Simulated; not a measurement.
C7H12, SMILES `CC1=CCCCC1` at its PBE0-D4/def2-TZVP geometry, where that method's forces vanish. Total charge 0; spin multiplicity 1.

```xyz
19

C     1.6560   -1.8053    0.3640
C     0.5841   -0.7699    0.3401
C     0.5052    0.2447    1.1994
C    -0.6310    1.2112    1.0908
C    -0.8591    1.6526   -0.3619
C    -0.7136    0.5025   -1.3743
C    -0.4859   -0.8583   -0.7093
H     1.2310   -2.8067    0.4947
H     2.2068   -1.8228   -0.5830
H     2.3681   -1.6287    1.1722
H     1.2461    0.3683    1.9841
H    -0.4702    2.0856    1.7252
H    -1.5472    0.7327    1.4638
H    -1.8475    2.1128   -0.4437
H    -0.1357    2.4361   -0.6006
H     0.1389    0.7009   -2.0292
H    -1.5920    0.4477   -2.0230
H    -1.4216   -1.1972   -0.2439
H    -0.2324   -1.6064   -1.4654
```

Question: What forces (eV/Å) does ωB97M-V/def2-TZVPP give on these atoms? (Best estimate.)

Answer: Computed: 
```
C1   0.204 -0.215 -0.008
C2  -0.034  0.235  0.165
C3   0.207 -0.175  0.001
C4  -0.202  0.094  0.159
C5  -0.043  0.206 -0.050
C6  -0.010  0.027 -0.219
C7  -0.159 -0.185 -0.064
H8   0.027  0.084 -0.005
H9  -0.046  0.012  0.075
H10 -0.050 -0.011 -0.056
H11 -0.042 -0.018 -0.054
H12 -0.010 -0.062 -0.048
H13  0.068  0.028 -0.031
H14  0.073 -0.032  0.004
H15 -0.048 -0.052  0.016
H16 -0.054 -0.014  0.043
H17  0.066  0.005  0.047
H18  0.063  0.027 -0.025
H19 -0.011  0.048  0.049
```

Wall-clock times of runs on this molecule (19 atoms): PBE0-D4/def2-TZVPP single point, 8 s; wB97M-V/def2-TZVPP single point, 13 s; PBE0-D4/def2-TZVP relaxation, 25 s. They ran on one NVIDIA H100 GPU, with 2 threads of AMD EPYC 7R13. The hosts and some GPUs were shared, and the program was a development build.
